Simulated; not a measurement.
No, configuration [Rn] 5f14 6d0.5 7s1.5 (fractional occupations, a model configuration). Calculated with a radial shooting solver on a logarithmic mesh with Libxc functionals: Dirac Kohn-Sham, BLYP, spin-unpolarised, spherical densities, point nucleus; open shells fill j = l - 1/2 first.

Radial electron density D(r) = 4 pi r^2 rho(r):

r (bohr)   D(r) (e/bohr)
0.0008216          33.87
0.0009797          41.45
0.001159           49.97
0.001382           60.34
0.001635           71.64
0.001949           84.89
0.002306           98.67
0.002728           113.2
0.003253           128.5
0.003848           142.4
0.004588           155.0
0.005428           164.0
0.006472           169.1
0.007656           169.2
0.00913            164.6
0.0108             157.3
0.01278            149.7
0.01523            145.6
0.01802            148.8
0.02149            161.0
0.02542            178.4
0.03031            195.6
0.03586            202.5
0.04276            195.2
0.05058            178.9
0.05983            166.3
0.07135            170.1
0.0844             188.0
0.1006             201.5
0.119              190.0
0.142              157.2
0.1679             134.2
0.2002             138.2
0.2369             151.4
0.2802             142.7
0.3341             106.0
0.3953             71.17
0.4713             56.18
0.5575             55.23
0.6648             51.51
0.7865             41.79
0.9378             30.64
1.109              22.27
1.312              15.73
1.565              10.10
1.851              5.986
2.207              3.194
2.611              1.755
3.114              1.026
3.683             0.6684
4.392             0.4212
5.195             0.2452
6.146             0.1246
7.329            0.05344
8.669            0.02206
10.34           0.008692
12.23           0.003609
14.58           0.001360
17.25          0.0004704
20.57          0.0001268

D(r) has 5 maxima, at r = 0.00707, 0.0359, 0.102, 0.247, 0.549 bohr, and minima at 0.0155, 0.0633, 0.178, 0.519 bohr, inside which lie 2.14, 10.74, 30.25, 64.50 electrons.

Cost: the run behind this took 0.33 s of wall time on one thread (processor not recorded).
